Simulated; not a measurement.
Relaxation of [Ru(O)4]+ (intended: bonds Ru1–O2, Ru1–O3, Ru1–O4, Ru1–O5; bond Ru1-O4 stretched by 1.4 A). Method: PBE-D3(BJ)/def2-TZVP with def2 ECPs, unrestricted.

Input:
```yaml
crystal:
  periodic: [false, false, false]
  atoms:
    - { symbol: Ru, position_ang: [0.1618, 0.1731, 0.1492] }
    - { symbol: O, position_ang: [1.2785, 0.8163, -0.8052] }
    - { symbol: O, position_ang: [0.8746, -0.6459, 1.3293] }
    - { symbol: O, position_ang: [-1.5743, -1.6835, -1.4511] }
    - { symbol: O, position_ang: [-0.7408, 1.34, 0.7778] }
basis:
  gaussian: { orbitals: def2-TZVP }
hamiltonian:
  xc: pbe
  dispersion: d3bj
total_charge: 1
magnetization:
  spin_polarized: true
  initial_magnetization: 1
relax:
  f_tol: 0.004
  max_steps: 150
  escape_saddle: false
```

Output:

```
[...]
these checks for a lower state are left out or cut short: starts, cluster_reference, orbital_swaps, neighbouring_geometries, increment
integrals: 0.07 GiB planned
958 factors; their error is unknown
mean field: 0.69 GiB planned
mean field -10755.05895163 eV, -395.2411264317 hartree, gradient 5.1e-6 eV, S^2 0.787011; 0 other end points of the search recorded, 0 dependent functions left out
the calculation of the forces begins
reference -10755.05899313 eV, -395.2411279565 hartree; 24, 23 occupied and 140, 141 virtual orbitals, 958 factors
relax step   9: F+E_penalty+E_count = -10755.16826931 eV  Δ(F+E_penalty+E_count) = -8.007e-4 eV  max|allowed force component| = 1.987e-1 eV/Å  Δτ_max = 0.0050 Å  (81 SCF iters, accepted)
these checks for a lower state are left out or cut short: starts, cluster_reference, orbital_swaps, neighbouring_geometries, increment
integrals: 0.07 GiB planned
958 factors; their error is unknown
mean field: 0.69 GiB planned
mean field evaluation 704: about -10755.0609 eV, gradient 4.6e-5 eV
mean field -10755.06094656 eV, -395.2411997440 hartree, gradient 6.1e-6 eV, S^2 0.788676; 0 other end points of the search recorded, 0 dependent functions left out
the calculation of the forces begins
reference -10755.06098806 eV, -395.2412012690 hartree; 24, 23 occupied and 140, 141 virtual orbitals, 958 factors
relax step  10: F+E_penalty+E_count = -10755.17026323 eV  Δ(F+E_penalty+E_count) = -1.994e-3 eV  max|allowed force component| = 3.343e-1 eV/Å  Δτ_max = 0.0059 Å  (89 SCF iters, accepted)
these checks for a lower state are left out or cut short: starts, cluster_reference, orbital_swaps, neighbouring_geometries, increment
integrals: 0.07 GiB planned
958 factors; their error is unknown
mean field: 0.70 GiB planned
mean field -10755.06582704 eV, -395.2413790984 hartree, gradient 2.7e-6 eV, S^2 0.792158; 0 other end points of the search recorded, 0 dependent functions left out
the calculation of the forces begins
reference -10755.06586854 eV, -395.2413806233 hartree; 24, 23 occupied and 140, 141 virtual orbitals, 958 factors
relax step  11: F+E_penalty+E_count = -10755.17514008 eV  Δ(F+E_penalty+E_count) = -4.877e-3 eV  max|allowed force component| = 4.188e-1 eV/Å  Δτ_max = 0.0101 Å  (101 SCF iters, accepted)
these checks for a lower state are left out or cut short: starts, cluster_reference, orbital_swaps, neighbouring_geometries, increment
integrals: 0.07 GiB planned
958 factors; their error is unknown
mean field: 0.70 GiB planned
mean field evaluation 736: about -10755.0718 eV, gradient 8.3e-5 eV
mean field -10755.07176486 eV, -395.2415973092 hartree, gradient 2.5e-6 eV, S^2 0.796378; 0 other end points of the search recorded, 0 dependent functions left out
the calculation of the forces begins
reference -10755.07180635 eV, -395.2415988339 hartree; 24, 23 occupied and 140, 141 virtual orbitals, 958 factors
relax step  12: F+E_penalty+E_count = -10755.18107646 eV  Δ(F+E_penalty+E_count) = -5.936e-3 eV  max|allowed force component| = 3.215e-1 eV/Å  Δτ_max = 0.0130 Å  (89 SCF iters, accepted)
these checks for a lower state are left out or cut short: starts, cluster_reference, orbital_swaps, neighbouring_geometries, increment
integrals: 0.07 GiB planned
958 factors; their error is unknown
mean field: 0.69 GiB planned
mean field -10755.06872725 eV, -395.2414856789 hartree, gradient 2.3e-6 eV, S^2 0.805473; 0 other end points of the search recorded, 0 dependent functions left out
the calculation of the forces begins
reference -10755.06876870 eV, -395.2414872023 hartree; 24, 23 occupied and 140, 141 virtual orbitals, 958 factors
relax step  13: F+E_penalty+E_count = -10755.17804989 eV  Δ(F+E_penalty+E_count) = +3.027e-3 eV  max|allowed force component| = 5.221e-1 eV/Å  Δτ_max = 0.0508 Å  (84 SCF iters, rejected (line search))
these checks for a lower state are left out or cut short: starts, cluster_reference, orbital_swaps, neighbouring_geometries, increment
integrals: 0.07 GiB planned
958 factors; their error is unknown
mean field: 0.69 GiB planned
mean field evaluation 768: about -10755.0760 eV, gradient 9.0e-2 eV
mean field -10755.07679622 eV, -395.2417822080 hartree, gradient 2.0e-6 eV, S^2 0.801639; 0 other end points of the search recorded, 0 dependent functions left out
the calculation of the forces begins
reference -10755.07683770 eV, -395.2417837327 hartree; 24, 23 occupied and 140, 141 virtual orbitals, 958 factors
relax step  14: F+E_penalty+E_count = -10755.18612723 eV  Δ(F+E_penalty+E_count) = -5.051e-3 eV  max|allowed force component| = 8.303e-2 eV/Å  Δτ_max = 0.0219 Å  (107 SCF iters, accepted)
these checks for a lower state are left out or cut short: starts, cluster_reference, orbital_swaps, neighbouring_geometries, increment
integrals: 0.07 GiB planned
958 factors; their error is unknown
mean field: 0.69 GiB planned
mean field evaluation 800: about -10755.0771 eV, gradient 2.1e-6 eV
mean field -10755.07712050 eV, -395.2417941254 hartree, gradient 2.1e-6 eV, S^2 0.802778; 0 other end points of the search recorded, 0 dependent functions left out
the calculation of the forces begins
reference -10755.07716199 eV, -395.2417956498 hartree; 24, 23 occupied and 140, 141 virtual orbitals, 958 factors
relax step  15: F+E_penalty+E_count = -10755.18645505 eV  Δ(F+E_penalty+E_count) = -3.278e-4 eV  max|allowed force component| = 6.148e-2 eV/Å  Δτ_max = 0.0043 Å  (88 SCF iters, accepted)
these checks for a lower state are left out or cut short: starts, cluster_reference, orbital_swaps, neighbouring_geometries, increment
integrals: 0.07 GiB planned
958 factors; their error is unknown
mean field: 0.70 GiB planned
mean field -10755.07720780 eV, -395.2417973335 hartree, gradient 5.9e-6 eV, S^2 0.802726; 0 other end points of the search recorded, 0 dependent functions left out
the calculation of the forces begins
reference -10755.07724929 eV, -395.2417988582 hartree; 24, 23 occupied and 140, 141 virtual orbitals, 958 factors
relax step  16: F+E_penalty+E_count = -10755.18653550 eV  Δ(F+E_penalty+E_count) = -8.046e-5 eV  max|allowed force component| = 1.312e-2 eV/Å  Δτ_max = 0.0016 Å  (67 SCF iters, accepted)
these checks for a lower state are left out or cut short: starts, cluster_reference, orbital_swaps, neighbouring_geometries, increment
integrals: 0.07 GiB planned
958 factors; their error is unknown
mean field: 0.69 GiB planned
mean field -10755.07718272 eV, -395.2417964118 hartree, gradient 7.4e-6 eV, S^2 0.802290; 0 other end points of the search recorded, 0 dependent functions left out
the calculation of the forces begins
reference -10755.07722420 eV, -395.2417979362 hartree; 24, 23 occupied and 140, 141 virtual orbitals, 958 factors
relax step  17: F+E_penalty+E_count = -10755.18653042 eV  Δ(F+E_penalty+E_count) = +5.085e-6 eV  max|allowed force component| = 2.408e-2 eV/Å  Δτ_max = 0.0025 Å  (65 SCF iters, rejected (line search))
these checks for a lower state are left out or cut short: starts, cluster_reference, orbital_swaps, neighbouring_geometries, increment
integrals: 0.07 GiB planned
958 factors; their error is unknown
mean field: 0.70 GiB planned
mean field evaluation 832: about -10755.0772 eV, gradient 3.6e-4 eV
mean field -10755.07722347 eV, -395.2417979093 hartree, gradient 9.4e-6 eV, S^2 0.802580; 0 other end points of the search recorded, 0 dependent functions left out
the calculation of the forces begins
reference -10755.07726495 eV, -395.2417994339 hartree; 24, 23 occupied and 140, 141 virtual orbitals, 958 factors
relax step  18: F+E_penalty+E_count = -10755.18655536 eV  Δ(F+E_penalty+E_count) = -1.986e-5 eV  max|allowed force component| = 3.377e-3 eV/Å  Δτ_max = 0.0012 Å  (55 SCF iters, accepted)
integrals: 0.07 GiB planned
958 factors; their error is unknown
mean field: 0.70 GiB planned
mean field evaluation 864: about -10754.9464 eV, gradient 5.6e0 eV
mean field evaluation 896: about -10754.9923 eV, gradient 4.5e0 eV
mean field -10755.07722347 eV, -395.2417979093 hartree, gradient 9.4e-6 eV, S^2 0.802580; 11 other end points of the search recorded, 0 dependent functions left out
the calculation of the forces begins
reference -10755.07726495 eV, -395.2417994339 hartree; 24, 23 occupied and 140, 141 virtual orbitals, 958 factors
Total energy: -10755.18659685 eV, -395.2458173069 hartree
Atom 0 at     0.006182     0.047478    -0.008516 Å, force    -0.003342     0.001398     0.001636 eV/Å
Atom 1 at     1.172842     0.705335    -1.011820 Å, force    -0.001664    -0.002120    -0.000184 eV/Å
Atom 2 at     0.729706    -0.935922     1.229822 Å, force     0.000302     0.001578     0.000418 eV/Å
Atom 3 at    -0.990435    -1.088879    -0.869028 Å, force     0.002156     0.002521    -0.001049 eV/Å
Atom 4 at    -0.918495     1.271987     0.659542 Å, force     0.002548    -0.003377    -0.000820 eV/Å
Dipole moment:    -0.007840    -0.060451     0.010606 e Å
```

Vibrations at the relaxed geometry, end of the output:

```
integrals: 0.07 GiB planned
958 factors; their error is unknown
mean field: 0.69 GiB planned
mean field -10755.07718057 eV, -395.2417963328 hartree, gradient 3.0e-6 eV, S^2 0.802598; 0 other end points of the search recorded, 0 dependent functions left out
the calculation of the forces begins
reference -10755.07722206 eV, -395.2417978576 hartree; 24, 23 occupied and 140, 141 virtual orbitals, 958 factors
Total energy: -10755.18658764 eV, -395.2458169684 hartree
Atom 0 at     0.006182     0.047478    -0.008516 Å, force    -0.003480     0.001659     0.001700 eV/Å
Atom 1 at     1.172842     0.705335    -1.011820 Å, force    -0.001714    -0.002163    -0.000162 eV/Å
Atom 2 at     0.729706    -0.935922     1.229822 Å, force     0.000249     0.001577     0.000380 eV/Å
Atom 3 at    -0.990435    -1.088879    -0.869028 Å, force     0.002224     0.002463    -0.001045 eV/Å
Atom 4 at    -0.918495     1.271988     0.659542 Å, force     0.002721    -0.003536    -0.000872 eV/Å
Dipole moment:    -0.007840    -0.060451     0.010606 e Å
Vibrations: 230.52 270.23 298.10 300.88 346.24 348.29 824.37 897.86 949.64 cm⁻¹, zero-point energy 0.276864 eV
```

Outcome: the intended bonds are there; minimum. Spin–orbit coupling is left out, which matters for heavy atoms. The multiplicity was held at 2; other spin states were not compared, and one may lie lower. Another start of this set ends 1.39 kcal/mol lower at this level (bonds 1 O–O, 4 O–Ru; C2). <S²> = 0.80. Bonds are judged by distance (1.2 times the sum of covalent radii, 1.32 for bridging hydrogen, 1.5 where pieces are held stiffly; atoms across a flat four-ring of two O, N, S or halogen bridges, and doubly bridged s-block atoms, are not joined).
